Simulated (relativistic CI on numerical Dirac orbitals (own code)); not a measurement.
**Line list: Electric-dipole lines, Hs70+**

Calculated at this level of theory: Dirac-Coulomb-Breit CI, KLI orbitals optimised for each configuration, QED by a radiative potential, unscaled Slater integrals (own radial code, finite nucleus).

CI space (outside the closed core [Ar] 3d10): 4s2 4p6 4d2, 4s2 4p6 4d 4f, 4s2 4p5 4d3, 4s2 4p5 4d2 4f, 4s 4p6 4d3, 4s 4p6 4d2 4f, 4s2 4p6 4f 5s, 4s2 4p6 4d 5s, 4s2 4p6 4d 5p, 4s2 4p6 4d 5d, 4s2 4p5 4d2 5s, 4s2 4p6 4d 5f, 4s2 4p6 5s 5p, 4s2 4p6 4d 5g, 4s2 4p6 4d 6s, 4s 4p6 4d2 5s, 4s2 4p6 4f2, 4s2 4p5 4f3, 4s 4p6 4f3, 4p6 4d4, 4p5 4d5, 4p5 4d4 4f, 4s2 4p6 4f 5p, 4s2 4p5 4f2 5p, 4s 4p6 4f2 5p, 4s2 4p6 5s2, 4s2 4p5 4f 5s2, 4s 4p6 4f 5s2, 4s2 4p6 5p2, 4s2 4p5 4f 5p2, 4s 4p6 4f 5p2, 4s 4p6 4d 5s2, 4s 4p5 4d 4f 5s2, 4p6 4d 4f 5s2. Double excitations out of closed p, d and f shells are left out; levels of such configurations are missing from the list, as are those of other unlisted configurations, and high levels can miss mixing partners. These lack a partner that the ground configuration has and come out too high: 4s2 4p5 4d2 5s, 4s 4p6 4d2 5s.

| λ vac (Å) | Lower | Upper | A (s⁻¹) | log gf | S velocity/length |
| --- | --- | --- | --- | --- | --- |
| 11.469 | 4s2 4p6 4d2 3F_2 [1] | 4s2 4p5 4d3 3D°_1 [364] | 4.17e+13 | 0.39 | 0.91 |
| 11.643 | 4s2 4p6 4d2 3P_0 [2] | 4s2 4p5 4d3 3D°_1 [364] | 1.74e+13 | 0.03 | 0.86 |
| 11.812 | 4s2 4p6 4d2 3F_2 [1] | 4s2 4p5 4d3 3F°_2 [334] | 2.49e+13 | 0.42 | 0.91 |
| 23.914 | 4s2 4p6 4d2 3F_2 [1] | 4s2 4p6 4d 4f 3G°_3 [38] | 8.80e+12 | 0.72 | 0.89 |
| 24.252 | 4s2 4p6 4d2 3F_3 [3] | 4s2 4p6 4d 4f 3F°_3 [80] | 4.36e+12 | 0.43 | 0.85 |
| 24.300 | 4s2 4p6 4d2 3F_3 [3] | 4s2 4p6 4d 4f 3G°_4 [79] | 3.96e+12 | 0.50 | 0.89 |
| 24.323 | 4s2 4p6 4d2 3P_0 [2] | 4s2 4p6 4d 4f 3D°_1 [41] | 6.86e+12 | 0.26 | 0.88 |
| 24.388 | 4s2 4p6 4d2 3P_2 [4] | 4s2 4p6 4d 4f 3D°_2 [81] | 5.25e+12 | 0.37 | 0.86 |
| 24.397 | 4s2 4p6 4d2 3P_1 [6] | 4s2 4p6 4d 4f 3P°_1 [82] | 5.57e+12 | 0.17 | 0.87 |
| 24.527 | 4s2 4p6 4d2 3P_1 [6] | 4s2 4p6 4d 4f 3D°_2 [81] | 2.05e+12 | -0.03 | 0.86 |
| 24.533 | 4s2 4p6 4d 4f 3G°_4 [39] | 4s2 4p5 4d2 4f 3G_4 [316] | 3.90e+12 | 0.50 | 0.76 |
| 24.580 | 4s2 4p6 4d2 3P_2 [4] | 4s2 4p6 4d 4f 3F°_3 [80] | 3.51e+12 | 0.35 | 0.87 |
| 24.668 | 4s2 4p6 4d 4f 3G°_4 [39] | 4s2 4p6 4f2 3H_5 [314] | 3.67e+12 | 0.57 | 0.78 |
| 24.770 | 4s2 4p6 4d2 1G_4 [5] | 4s2 4p6 4d 4f 3G°_4 [79] | 3.87e+12 | 0.51 | 0.81 |
| 24.835 | 4s2 4p6 4d2 1G_4 [5] | 4s2 4p6 4d 4f 1H°_5 [78] | 5.30e+12 | 0.73 | 0.93 |
| 24.894 | 4s2 4p6 4d2 3F_2 [1] | 4s2 4p6 4d 4f 3F°_2 [37] | 5.69e+12 | 0.42 | 0.86 |
| 24.916 | 4s2 4p6 4d 4f 3H°_5 [42] | 4s2 4p6 4f2 1I_6 [317] | 4.73e+12 | 0.76 | 0.77 |
| 25.103 | 4s2 4p5 4d3 3P°_1 [11] | 4s2 4p5 4d2 4f 3D_2 [121] | 3.37e+12 | 0.20 | 0.91 |
| 25.123 | 4s2 4p5 4d3 3H°_6 [21] | 4s2 4p5 4d2 4f 3I_7 [196] | 4.04e+12 | 0.76 | 0.92 |
| 25.123 | 4s2 4p5 4d3 1H°_5 [28] | 4s2 4p5 4d2 4f 3H_6 [213] | 3.60e+12 | 0.65 | 0.89 |
| 25.137 | 4s2 4p5 4d3 3F°_3 [13] | 4s2 4p5 4d2 4f 3F_3 [123] | 2.90e+12 | 0.28 | 0.87 |
| 25.157 | 4s2 4p5 4d3 3F°_3 [13] | 4s2 4p5 4d2 4f 3G_4 [122] | 3.91e+12 | 0.52 | 0.97 |
| 25.189 | 4s2 4p5 4d3 3D°_2 [10] | 4s2 4p5 4d2 4f 3F_3 [116] | 3.13e+12 | 0.32 | 0.97 |
| 25.274 | 4s2 4p5 4d3 3G°_5 [19] | 4s2 4p5 4d2 4f 3I_6 [193] | 3.13e+12 | 0.59 | 0.93 |
| 25.418 | 4s2 4p5 4d3 3H°_6 [57] | 4s2 4p5 4d2 4f 3I_7 [348] | 3.23e+12 | 0.67 | 0.85 |
| 25.521 | 4s2 4p6 4d2 1D_2 [8] | 4s2 4p5 4d3 1P°_1 [106] | 3.83e+12 | 0.05 | 0.77 |
| 25.523 | 4s2 4p5 4d3 3I°_7 [49] | 4s2 4p5 4d2 4f 3K_8 [338] | 3.36e+12 | 0.75 | 0.90 |
| 25.718 | 4s2 4p6 4d 4f 3G°_3 [38] | 4s2 4p6 4f2 3H_4 [310] | 7.29e+12 | 0.81 | 0.82 |
| 25.922 | 4s2 4p6 4d2 3F_4 [7] | 4s2 4p5 4d3 3D°_3 [100] | 4.67e+12 | 0.52 | 0.83 |
| 25.966 | 4s2 4p6 4d 4f 3H°_5 [42] | 4s2 4p5 4d2 4f 3G_4 [312] | 4.30e+12 | 0.59 | 0.69 |
| 26.036 | 4s2 4p6 4d2 1G_4 [5] | 4s2 4p5 4d3 1F°_3 [77] | 4.83e+12 | 0.54 | 0.86 |
| 26.044 | 4s2 4p6 4d2 3F_3 [3] | 4s2 4p5 4d3 3D°_2 [75] | 3.95e+12 | 0.30 | 0.83 |
| 26.195 | 4s2 4p6 4d2 3P_2 [4] | 4s2 4p5 4d3 3S°_1 [76] | 3.72e+12 | 0.06 | 0.78 |
| 26.324 | 4s2 4p6 4d2 3F_4 [7] | 4s2 4p5 4d3 3F°_4 [98] | 5.49e+12 | 0.71 | 0.79 |
| 26.327 | 4s2 4p6 4d2 3F_3 [3] | 4s2 4p5 4d3 3F°_4 [74] | 8.73e+11 | -0.09 | 0.92 |
| 26.391 | 4s2 4p6 4d2 3F_2 [1] | 4s2 4p5 4d3 3D°_1 [35] | 3.81e+12 | 0.08 | 0.79 |
| 26.427 | 4s2 4p6 4d 4f 3H°_4 [36] | 4s2 4p5 4d2 4f 3I_5 [217] | 5.02e+12 | 0.76 | 0.76 |
| 26.879 | 4s2 4p6 4d2 1G_4 [5] | 4s2 4p5 4d3 3F°_4 [74] | 2.45e+12 | 0.38 | 0.72 |
| 26.921 | 4s2 4p6 4d2 3F_3 [3] | 4s2 4p5 4d3 3F°_3 [67] | 1.83e+12 | 0.14 | 0.75 |
| 26.975 | 4s2 4p6 4d2 1D_2 [8] | 4s2 4p5 4d3 3D°_3 [97] | 1.86e+12 | 0.15 | 0.83 |
| 27.084 | 4s2 4p6 4d2 1D_2 [8] | 4s2 4p5 4d3 3P°_2 [96] | 3.73e+12 | 0.31 | 0.85 |
| 27.103 | 4s2 4p6 4d2 3P_1 [6] | 4s2 4p5 4d3 1D°_2 [72] | 1.91e+12 | 0.02 | 0.79 |
| 27.958 | 4s2 4p6 4d2 3F_3 [3] | 4s2 4p5 4d3 3G°_4 [60] | 7.98e+11 | -0.07 | 0.72 |
| 28.108 | 4s2 4p6 4d2 3F_4 [7] | 4s2 4p5 4d3 3G°_5 [93] | 2.28e+12 | 0.47 | 0.85 |
| 31.166 | 4s2 4p6 4d2 3F_4 [7] | 4s2 4p6 4d 4f 3G°_5 [87] | 7.87e+11 | 0.10 | 1.12 |

Terms are leading LS components. Brackets give the number of a level in order of energy, since labels repeat. The list gives strong lines, with weight on those to low levels, among the lowest 400 of 4684 levels, so that lines to higher ones, which can be the strongest, are missing. Levels whose partners in the same complex of configurations lie outside the list can be far off, and so can their lines. Rates are taken at the computed energies, electric ones in the length gauge. A velocity-to-length ratio far from 1 marks an uncertain rate.

At this charge energies of transitions that change n are usually good to better than 1 %, and those within a shell (Δn = 0) to a few per cent.

LS names give the leading component of a level, which can be under half, so a name can repeat, a term be missing and a line seem to break the LS rules.

The run behind this took 6 s (wall time) on one thread of AMD EPYC 7R43 (Zen 3). The host was shared with other jobs.
